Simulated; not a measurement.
Values are calculated unless marked as measured or tabulated.
All-electron atom: Ne I in [Ne].

Level of theory: non-relativistic Kohn-Sham, Tao-Mo meta-GGA, spin-polarised, spherical densities, point nucleus; meta-GGA in the generalised Kohn-Sham scheme (a radial shooting solver on a logarithmic mesh with Libxc functionals).

Energy parts (hartree):
| part | energy |
|---|---|
| total | -128.91480 |
| kinetic | 128.64499 |
| electron-nucleus | -310.98666 |
| Hartree | 65.85783 |
| exchange-correlation | -12.43096 |

Orbitals (lengths in bohr, moments of r in powers of bohr; r(max) is where P^2 peaks; r(90%) holds 90 % of the orbital's charge):
orbital  occ.  eigenvalue (hartree)  r(90%)     <r^4>  r(max)    <r^2>
1s          2             -30.64704   0.282  0.002936  0.1028  0.03357
2s          2              -1.36668    1.45     1.950  0.6800   0.9796
2p          6              -0.48902    1.73     4.678  0.6236    1.292

The highest occupied level is 2p at -13.307 eV. The electron density at the nucleus is 621.9 e/bohr^3. The density falls to 0.001 e/bohr^3 at r = 2.97 bohr. For comparison, the ionisation energy in NIST's Atomic Spectra Database is 21.565 eV (measured). In exact Kohn-Sham theory the highest level is minus the ionisation energy, but local and semilocal functionals leave it too shallow, through self-interaction and a potential that decays too fast; potentials with the right tail come closer. Virial ratio -V/T = 2.00210. Summed over all electrons, <r^2> = 9.779 bohr^2, which gives a Langevin (diamagnetic) susceptibility term of -7.75 x 10^-6 cm^3/mol.

Timing: the run behind this took 0.1 s of wall time on one thread (processor not recorded).
